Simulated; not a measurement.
Results of a calculation; reference values are marked as such.
W35+, 39 electrons, occupied as [Ar] 3d10 4s1 4p6 4d3 4f1 (not the ground configuration). Code: a radial shooting solver on a logarithmic mesh with Libxc functionals. Model: Dirac Kohn-Sham, PBEsol, spin-unpolarised, spherical densities, point nucleus; open shells fill j = l - 1/2 first.

Unscreened Slater integrals over Kohn-Sham orbitals (hartree). Large and small components are both included. Empty in this configuration: 4d5/2.

integral           value
F0(4f5/2,4f5/2)   2.2742
F2(4f5/2,4f5/2)   1.2233
F4(4f5/2,4f5/2)  0.80349
F0(4f5/2,4d3/2)   2.1799
F2(4f5/2,4d3/2)   1.0932
G1(4f5/2,4d3/2)   1.1254
G3(4f5/2,4d3/2)  0.77901
F0(4f5/2,4p3/2)   2.1517
F2(4f5/2,4p3/2)   1.0845
G2(4f5/2,4p3/2)  0.84157
G4(4f5/2,4p3/2)  0.62314
F0(4f5/2,4p1/2)   2.2159
G2(4f5/2,4p1/2)  0.92782
F0(4f5/2,4d5/2)   2.1622
F2(4f5/2,4d5/2)   1.0804
F4(4f5/2,4d5/2)  0.70280
G1(4f5/2,4d5/2)   1.0915
G3(4f5/2,4d5/2)  0.75947
G5(4f5/2,4d5/2)  0.56023
F0(4d3/2,4d3/2)   2.1338
F2(4d3/2,4d3/2)   1.0861
F0(4d3/2,4p3/2)   2.1057
F2(4d3/2,4p3/2)   1.0762
G1(4d3/2,4p3/2)   1.3171
G3(4d3/2,4p3/2)  0.84856
F0(4d3/2,4p1/2)   2.1624
G1(4d3/2,4p1/2)   1.3933
F0(4d3/2,4d5/2)   2.1178
F2(4d3/2,4d5/2)   1.0788
G2(4d3/2,4d5/2)   1.0739
G4(4d3/2,4d5/2)  0.73203
F0(4p3/2,4p3/2)   2.0854
F2(4p3/2,4p3/2)   1.0864
F0(4p3/2,4p1/2)   2.1385
G2(4p3/2,4p1/2)   1.0915
F0(4p3/2,4d5/2)   2.0908
F2(4p3/2,4d5/2)   1.0713
G1(4p3/2,4d5/2)   1.3236
G3(4p3/2,4d5/2)  0.85075
F0(4p1/2,4p1/2)   2.1981
F0(4p1/2,4d5/2)   2.1458
G3(4p1/2,4d5/2)  0.87913
F0(4d5/2,4d5/2)   2.1024
F2(4d5/2,4d5/2)   1.0725
F4(4d5/2,4d5/2)  0.73089

The run behind this took 0.11 s on one thread (processor not recorded).
